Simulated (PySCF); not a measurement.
trans-RuH2(CO)4, C4H2O4Ru (singlet state).
Bonds: Ru1–C4, Ru1–C6, Ru1–C8, Ru1–C10, C4–O5, C6–O7, C8–O9, C10–O11. Hydrogens: H2, H3 on Ru1.

Method: PBE0-D3(BJ)/def2-SVP geometry optimisation, gas phase, def2 core potentials past Kr (PySCF 2.14.0); density fitting, grid level 1; the optimiser is geomeTRIC in internal coordinates, started from a GFN2-xTB structure with every atom displaced at random (about 0.03 Å).

At the end of the run (lengths in Å): Ru1–H2 1.667, Ru1–C10 1.935, C4–O5 1.137, Ru1–H3 1.667, Ru1–C8 1.935, C6–O7 1.137, Ru1–C6 1.935, C4–Ru1–C8 90.0°, C4–Ru1–C6 179.0°, Ru1–C4–O5 179.7°.

Problem. These geometries were met on the way; a selection of coordinates is given. Order them by energy above the end point, lowest first.
A. Ru1–H2 1.656, Ru1–C10 1.903, C4–O5 1.103, Ru1–H3 1.675, Ru1–C8 1.975, C6–O7 1.128, Ru1–C6 1.952, C4–Ru1–C8 93.6°, C4–Ru1–C6 179.5°, Ru1–C4–O5 178.8°
B. Ru1–H2 1.667, Ru1–C10 1.919, C4–O5 1.131, Ru1–H3 1.673, Ru1–C8 1.951, C6–O7 1.138, Ru1–C6 1.935, C4–Ru1–C8 84.4°, C4–Ru1–C6 178.6°, Ru1–C4–O5 179.2°
C. Ru1–H2 1.524, Ru1–C10 1.822, C4–O5 1.032, Ru1–H3 1.586, Ru1–C8 1.983, C6–O7 1.099, Ru1–C6 1.965, C4–Ru1–C8 88.0°, C4–Ru1–C6 174.7°, Ru1–C4–O5 176.1°
D. Ru1–H2 1.663, Ru1–C10 1.928, C4–O5 1.144, Ru1–H3 1.660, Ru1–C8 1.928, C6–O7 1.141, Ru1–C6 1.924, C4–Ru1–C8 92.1°, C4–Ru1–C6 178.1°, Ru1–C4–O5 179.9°
E. Ru1–H2 1.665, Ru1–C10 1.932, C4–O5 1.138, Ru1–H3 1.666, Ru1–C8 1.940, C6–O7 1.138, Ru1–C6 1.937, C4–Ru1–C8 90.5°, C4–Ru1–C6 179.1°, Ru1–C4–O5 179.7°

Solution. E (0.002 eV), D (0.015 eV), B (0.063 eV), A (0.147 eV), C (1.472 eV).

| step | E above end (eV) | rms distance from the end, all atoms (Å) | largest force (eV/Å) | rms shift of all bonds from the end (Å) |
| --- | --- | --- | --- | --- |
| 4 | 0.002 | 0.019 | 0.125 | 0.002 |
| 3 | 0.015 | 0.035 | 0.912 | 0.006 |
| 2 | 0.063 | 0.080 | 1.042 | 0.008 |
| 1 | 0.147 | 0.080 | 4.988 | 0.022 |
| 0 | 1.472 | 0.076 | 18.968 | 0.075 |

Rows stand in the order of the answer.

Cost: the PBE0-D3(BJ)/def2-SVP geometry optimisation behind this (11 atoms in its input) took 1.9 min (wall time) on one thread of Arm Neoverse V2, with a peak memory of 0.57 GiB. The host was shared, so the time is rough.
